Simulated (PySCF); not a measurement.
C₃H₈B (charge -1).
Z-matrix (Å and degrees, PBE0-D3(BJ)/def2-SVP geometry), rows numbered from 1:
```
B 
C   1  1.6291
C   2  1.5074  1  121.55
C   3  1.5047  2   60.06  1   110.75
H   1  1.2533  2  110.72  3    83.58
H   1  1.2550  2  108.87  3   -36.06
H   1  1.2533  2  110.75  3  -155.74
H   2  1.1022  1  116.50  3  -144.13
H   3  1.0987  2  120.45  4   106.34
H   3  1.0966  2  116.98  4  -108.36
H   4  1.0987  2  120.44  3  -106.35
H   4  1.0966  2  116.97  3   108.35
```

The calculation used delta-SCF UKS SCAN, pcX-2 on the ionised atom, pcseg-1 elsewhere, spin-free X2C in PySCF 2.14.0. Every row has its own mixed basis.

```tsv
ionised atom	basis functions	E(ground) (Eh)	E(ionised) (Eh)
B1	127	-143.92149	-137.03103
C2	127	-143.92913	-133.47111
C3	127	-143.92988	-133.43560
```

Q: What are the 1s binding energies?

A: E(ionised) − E(ground), at 27.2114 eV a hartree:

```tsv
atom	environment	difference (Eh)	binding energy (eV)
B1	four-coordinate boron	6.89046	187.50
C2	sp3 carbon bound to boron	10.45802	284.58
C3	three-membered-ring carbon	10.49428	285.56
```

Q: How much do the ground-state energies differ, and what would follow from using one of them for all holes?

A: They run from -143.9299 Eh (core basis on C3) to -143.9215 Eh (on B1), 0.0084 Eh or 0.23 eV apart, though the state is the same; only basis and grid differ. Pairing the ion of B1 with the ground state of C3 would put its binding energy 0.23 eV too high.

Only 1s holes are shown. The first atom of each set that the bonding makes equivalent was ionised and stands for the set. The species carries charge -1, so core ionisation leaves a neutral species. The basis sets have no added diffuse functions. Isolated species at its PBE0-D3(BJ)/def2-SVP geometry, gas phase.

The PySCF run behind this (12 atoms in its input) took 15 s on one thread (processor not recorded).
